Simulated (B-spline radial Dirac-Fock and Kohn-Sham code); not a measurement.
**Core and valence levels of Rf⁷⁴⁺**

System: rutherfordium as Rf⁷⁴⁺ in the configuration 1s2 2s2 2p6 3s2 3p6 3d10 4s2 (predicted ground configuration); nuclear rms radius 5.9532 fm (A = 267).

The computed values come from a radial B-spline solver: multi-electron Dirac-Fock with separately optimised hole states, Breit and Lamb-shift corrections added in first order. Correlation energy is missing from these numbers. Energies are counted from the vacuum level.

All terms are in eV, carry their sign (relaxation lowers the binding energy) and add up to the binding energy; ⟨r⟩ is the mean radius of the orbital in the initial state.

```csv
subshell,−ε (Koopmans),relaxation,Gaunt,retardation,self-energy,vacuum polarisation,binding energy,⟨r⟩ (bohr)
K (1s),163345.1,-66.80,-819.08,78.06,-575.45,175.21,162137.0,0.011
L1 (2s),36383.7,-23.51,-109.46,9.13,-103.91,31.28,36187.2,0.046
L2 (2p1/2),35415.1,-29.53,-180.62,14.69,-16.96,5.88,35208.6,0.037
L3 (2p3/2),28178.9,-21.70,-106.21,27.07,-9.94,-0.81,28067.3,0.048
M1 (3s),13149.1,-4.09,-26.23,2.60,-25.39,7.77,13103.8,0.119
M2 (3p1/2),12714.9,-5.20,-41.09,2.92,-5.01,1.65,12668.1,0.111
M3 (3p3/2),10904.2,-3.45,-24.20,6.40,-3.13,-0.26,10879.6,0.130
M4 (3d3/2),10277.8,-5.12,-18.94,2.08,1.14,-0.29,10256.6,0.112
M5 (3d5/2),9937.3,-4.39,-13.96,2.28,0.34,-0.26,9921.3,0.117
N1 (4s),6483.9,-0.41,-9.49,1.10,-8.84,2.72,6468.9,0.236
```

For the deepest level, K (1s), the Breit terms make up -0.457 % of the binding energy, QED -0.247 % and orbital relaxation -0.041 %.

Spin-orbit splittings: 2p 7141.2 eV, 3p 1788.5 eV, 3d 335.3 eV.

Going to the tabulated ground configuration of the next ion removes an electron from N1 (4s), computed at 6468.9 eV. NIST lists 6470 ± 90 eV as the ionisation energy of this species (theoretical), +1.06 eV from the computed value, within the stated uncertainty.
